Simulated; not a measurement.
The numbers below are computed, except where a source is named.
Ba V, 52 electrons, occupied as [Kr] 4d9.5 5s2 5p4.5 (fractional occupations, a model configuration).

Code: a radial shooting solver on a logarithmic mesh with Libxc functionals. Model: Dirac Kohn-Sham, LDA (Slater exchange, Perdew-Wang correlation), spin-unpolarised, spherical densities, finite nucleus; open shells fill j = l - 1/2 first; Fermi nuclear charge, rms radius 4.8378 fm.

Energy parts (Ry):
total: -16255.3945
kinetic: 17348.2313
electron-nucleus: -39377.4840
Hartree: 6154.5246
exchange-correlation: -380.6663

Orbitals (lengths in bohr, moments of r in powers of bohr; <r^-3> diverges for s and p1/2; r(max) is where P^2 peaks):
orbital,occ.,eigenvalue (Ry),r(max),<r^-3>,<r>,<r^2>
1s1/2,2,-2736.585,0.01644,-,0.02560,0.0008899
2s1/2,2,-435.3499,0.09311,-,0.1094,0.01417
2p1/2,2,-410.5032,0.07108,-,0.09197,0.01042
2p3/2,4,-382.4828,0.07616,6289,0.09796,0.01169
3s1/2,2,-94.51525,0.2668,-,0.2920,0.09756
3p1/2,2,-84.06220,0.2532,-,0.2817,0.09226
3p3/2,4,-78.64605,0.2644,1246,0.2937,0.1000
3d3/2,4,-60.23218,0.2131,202.6,0.2644,0.08265
3d5/2,6,-59.07589,0.2162,185.5,0.2682,0.08486
4s1/2,2,-21.11288,0.6244,-,0.6721,0.5100
4p1/2,2,-17.30045,0.6359,-,0.6940,0.5480
4p3/2,4,-16.15086,0.6601,265.1,0.7211,0.5913
4d3/2,4,-9.89711,0.6876,35.30,0.7863,0.7171
4d5/2,5.5,-9.69942,0.6957,32.05,0.7959,0.7346
5s1/2,2,-5.27809,1.431,-,1.556,2.708
5p1/2,2,-4.19098,1.554,-,1.711,3.287
5p3/2,2.5,-3.99776,1.613,44.66,1.774,3.530

The highest occupied level is 5p3/2 at -54.392 eV. The density falls to 0.001 e/bohr^3 at r = 3.38 bohr. The electron density at the nucleus is 3.215e+05 e/bohr^3.

Run time: the calculation behind this took 0.16 s on one thread (processor not recorded).
